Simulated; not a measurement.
# A series of barriers

Four-centre ligand exchange: in every member these bonds form or tighten: F–H, S–Si; these break or loosen: F–Si, H–S. Only the spectator groups change.

Gas-phase electronic energies, without zero-point energy, by CCSD(T) at an estimated basis limit (MP2 extrapolated from triple and quadruple zeta, plus CCSD(T) − MP2 in triple zeta); the program, def2-TZVPP and QZVPP, frozen cores, on PBE0-D4/def2-TZVP structures. Extrapolation: Hartree–Fock as exp(−7.88 √X), correlation as X^−2.97. All energies, in eV, count from the separated reactants, without counterpoise correction; the start and end structures are the complexes reached by relaxing down from the saddle, and deeper ones may exist. Brackets give SMILES, or, where every atom is bracketed, only which atoms are joined. Steps whose reference was doubtful or whose search ended elsewhere are left out.

| reactants | products | start structure | saddle | end structure | saddle by PBE-D4/TZ |
| --- | --- | --- | --- | --- | --- |
| SiF₄ ([F][Si]([F])([F])[F]) + H₂S | SiHSF₃ ([F][Si]([F])([F])[SH]) + HF | -0.086 | 1.928 | 0.829 | 1.361 |
| SiH₃F ([F][SiH3]) + H₂S | SiH₄S ([SiH3][SH]) + HF | -0.087 | 1.895 | 0.528 | 1.331 |
| SiHF₃ ([F][SiH]([F])[F]) + H₂S | SiH₂SF₂ ([F][SiH]([F])[SH]) + HF | -0.065 | ? | 0.846 | 1.356 |
| SiH₃OF ([OH][SiH2][F]) + H₂S | SiH₄SO ([OH][SiH2][SH]) + HF | -0.092 | 1.846 | 0.549 | 1.277 |
| Si₂H₅F ([F][SiH2][SiH3]) + H₂S | Si₂H₆S ([SiH3][SiH2][SH]) + HF | -0.101 | 1.812 | 0.409 | 1.265 |
| CH₅FSi ([CH3][SiH2][F]) + H₂S | CH₆SSi ([CH3][SiH2][SH]) + HF | -0.107 | 1.942 | 0.538 | 1.387 |

Problem. What is the height of the saddle for SiHF₃ ([F][SiH]([F])[F]) + H₂S? (To be estimated.)

Solution. Computed: 1.922 eV relative to the separated reactants, between the members at 1.895 and 1.928; above its start structure the barrier is 1.922 − (-0.065) ≈ 1.987 eV.

Problem. How do the PBE-D4 saddles lie against the coupled-cluster estimate?

Solution. All lower, by 0.547 to 0.570 eV.

T1 diagnostic: at most 0.014.

For scale, one of the runs: CCSD(T)/def2-TZVPP, 255 basis functions, launched by `dft run in.yaml --threads 4 --pin off --events-out ev --progress --plain --max-ram 9574MiB`. Hardware: 4 CPU threads of an Arm Neoverse V1, shared host. Wall time 2.1 min; peak host memory 5.2 GiB.
